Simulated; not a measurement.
Calculated with an electronic-structure code (gas phase, PBE0-D4/def2-TZVP geometries, no zero-point term in ΔE). CCSD(T)/CBS adds triple-zeta CCSD(T) − MP2 to the extrapolated MP2 energy (def2 sets, frozen cores). This one scheme is used for every species. Functionals use def2-TZVPP. Scalar relativity is left out up to krypton. Each species was taken in one conformer, which may not be the lowest.

`[SiH3][Zn][Cl]` + CH₃OH → `C[O][Zn][Cl]` + SiH₄  (cleavage of the Zn–Si bond)

Problem. Is it downhill or uphill in electronic energy at CCSD(T)/CBS, and by how much? (An estimate is asked.)

Solution. Computed: Uphill: ΔE = +0.12 eV.

Problem. What do these levels give: PBE0-D4, r2SCANh-D4, B2PLYP, PBE0, RPA@PBE/def2-TZVPP, MP2/def2-SVP? (Best estimate.)

Solution. The program gave: PBE0-D4 0.30, r2SCANh-D4 0.20, B2PLYP 0.10, PBE0 0.30, RPA@PBE/def2-TZVPP 0.02, MP2/def2-SVP -0.02 eV.

Largest T1 diagnostic among the species: 0.015.

From r2SCAN to r2SCAN0 (25 % exact exchange), in def2-TZVPP and without D4, ΔE moves by +0.03 eV. Leaving LDA and LC-ωPBE aside and taking each functional with its dispersion term where it has one, the values, not all of them listed here, spread over 0.20 eV, from B2PLYP to HSE06-D4. At CCSD(T), def2-SVP lies −0.09 eV from the extrapolated value and def2-TZVPP −0.03 eV.

Wall-clock times of runs on species here (5 to 7 atoms): CCSD(T)/def2-SVP single point (2 runs), 0.15 to 0.55 s each on 2 threads; PBE0-D4/def2-TZVP vibrational analysis (4 runs), 9 to 77 s each on 2 to 4 threads. They ran on AMD EPYC 7R43 or Arm Neoverse V2 (where recorded). Some hosts were shared with other jobs. The program was a development build.
